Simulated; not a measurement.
Results of a calculation; reference values are marked as such.
The lanthanum ion La25+, configuration [Ar] 3d9.5 4s2 4p2 5p0.5 (fractional occupations, a model configuration).

Level of theory: Dirac Kohn-Sham, PBE, spin-unpolarised, spherical densities, finite nucleus; open shells fill j = l - 1/2 first; Fermi nuclear charge, rms radius 4.855 fm (a radial shooting solver on a logarithmic mesh with Libxc functionals).

Energy parts (eV):
| part | energy |
|---|---|
| total | -222632.30 |
| kinetic | 238881.25 |
| electron-nucleus | -515321.39 |
| Hartree | 58563.51 |
| exchange-correlation | -4755.68 |

Orbitals (lengths in bohr, moments of r in powers of bohr; <r^-3> diverges for s and p1/2):
orbital  occ.  eigenvalue (eV)      <r>  <r^-3>      <r^2>
1s1/2       2        -39545.24  0.02507       -  0.0008537
2s1/2       2        -6976.493   0.1068       -    0.01351
2p1/2       2        -6630.376  0.08974       -   0.009918
2p3/2       4        -6215.840  0.09580    6705    0.01117
3s1/2       2        -2079.139   0.2805       -    0.08988
3p1/2       2        -1934.487   0.2696       -    0.08435
3p3/2       4        -1850.499   0.2810    1396    0.09134
3d3/2       4        -1601.299   0.2505   230.5    0.07370
3d5/2     5.5        -1582.949   0.2540   210.5    0.07564
4s1/2       2        -918.4956   0.5842       -     0.3831
4p1/2       2        -860.7582   0.5875       -     0.3900
4p3/2       0        -836.3647   0.6045   411.2     0.4126
5p1/2     0.5        -490.3776    1.031       -      1.192
5p3/2       0        -480.0497    1.054   175.1      1.245

The highest occupied level is 5p1/2 at -490.38 eV. The configuration is held as typed, so some empty levels lie below it. Summed over all electrons, <r^2> = 3.660 bohr^2, which gives a Langevin (diamagnetic) susceptibility term of -2.9 x 10^-6 cm^3/mol.

The calculation behind this took 0.12 s (wall time) on one thread (processor not recorded).
